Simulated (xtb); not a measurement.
Cl$_{2}$Sr (SMILES [Cl][Sr][Cl]), singlet, geometry from GFN2-xTB (such geometries of metal compounds can be far from the true shape).

The xtb input:
```
$ xtb mol.xyz --gfn 2 --vomega --json

# file mol.xyz
3

Sr     0.29122395    -0.61094818     0.12088586
Cl     1.08031446     1.07365832    -1.54654975
Cl    -1.73128564     0.29199055     1.27633429
```

Question: What does this run give for the vertical ionisation energy (with the method's empirical shift), vertical electron affinity (with the method's empirical shift)?

Answer: 
| Quantity | Value |
|---|---|
| vertical ionisation energy (with the method's empirical shift) | 9.57 eV |
| vertical electron affinity (with the method's empirical shift) | 1.71 eV |
